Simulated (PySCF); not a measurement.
Several molecules and their computed UV-vis stick spectra, shuffled. Method used: PySCF, TDDFT CAM-B3LYP/def2-SVPD, vertical, gas phase, core orbitals frozen in the response. Geometries: PBE0-D3(BJ)/def2-SVP; one conformer of each isolated species. Triplets are in the Tamm–Dancoff approximation. Ions are computed without counter-ions or solvent.

A. `[PH+](C1CC1)(C)C1CC1`
B. `C#CC[PH+](CC)CC`
C. `CC1=CC[P+](C)(C)C1`
D. `COC/P=C(\C)F`
E. `N([Si](N(CC)C)(C=C)C=C)(C)CC`

Lowest singlet levels (six at most, fewer where fewer were computed) with oscillator strengths:

1. 151 nm (f 0.024); 148 nm (f 0.009); 144 nm (f 0.028); 144 nm (f 0.007); 144 nm (f 0.027); 141 nm (f 0.056); T1 7.96 eV
2. 275 nm (f 0.006); 245 nm (f 0.233); 212 nm (f 0.004); 201 nm (f 0.001); 186 nm (f 0.023); 179 nm (f 0.077); T1 2.51 eV
3. 196 nm (f 0.000); 186 nm (f 0.015); 184 nm (f 0.001); 163 nm (f 0.003); 161 nm (f 0.014); 157 nm (f 0.003); T1 5.25 eV
4. 234 nm (f 0.002); 224 nm (f 0.022); 217 nm (f 0.008); 208 nm (f 0.045); 204 nm (f 0.019); 200 nm (f 0.006); T1 4.21 eV
5. 184 nm (f 0.167); 176 nm (f 0.003); 167 nm (f 0.014); 165 nm (f 0.010); 163 nm (f 0.119); 150 nm (f 0.006); T1 4.22 eV

Task: Which spectrum belongs to which structure?

Result: 1 = A, 2 = D, 3 = B, 4 = E, 5 = C.
- A: S1 at 8.19 eV, HOMO→LUMO (85%); Löwdin shares by element: HOMO carbon 68% or more (atoms not listed hold the other 32%); LUMO phosphorus 28%, hydrogen 28% or more, carbon 10% or more (atoms not listed hold the other 35%); HOMO -14.22 and LUMO -2.87 eV.
- B: S1 at 6.34 eV, HOMO-1→LUMO+3 (18%), HOMO-1→LUMO (16%), HOMO-1→LUMO+1 (14%); Löwdin shares by element: HOMO carbon 87% or more; LUMO phosphorus 24%, carbon 16% or more, hydrogen 13% or more (atoms not listed hold the other 47%); HOMO -13.29 and LUMO -2.82 eV.
- C: S1 at 6.74 eV, HOMO→LUMO (88%); Löwdin shares by element: HOMO carbon 78% or more (atoms not listed hold the other 22%); LUMO carbon 54% or more, phosphorus 7% (atoms not listed hold the other 39%); HOMO -12.50 and LUMO -2.80 eV.
- D: S1 at 4.51 eV, HOMO-1→LUMO (95%); Löwdin shares by element: HOMO phosphorus 39%, carbon 38% or more, fluorine 10%; LUMO carbon 38% or more, phosphorus 36%, fluorine 7% (atoms not listed hold the other 19%); HOMO -8.13 and LUMO -0.45 eV.
- E: S1 at 5.30 eV, HOMO→LUMO (91%); Löwdin shares by element: HOMO nitrogen 54%, silicon 5%, carbon 4% or more (atoms not listed hold the other 37%); LUMO carbon 69% or more (atoms not listed hold the other 31%); HOMO -7.30 and LUMO 0.84 eV.

Run times: 5 timed runs behind this (TDDFT CAM-B3LYP/def2-SVPD; inputs of 15 to 35 atoms) needed 2.3 to 8.6 min of wall time each (median 3.1 min), on 1 to 2 threads of various AMD EPYC, Arm Neoverse and Intel Xeon processors. The hosts were shared, so the times are rough.
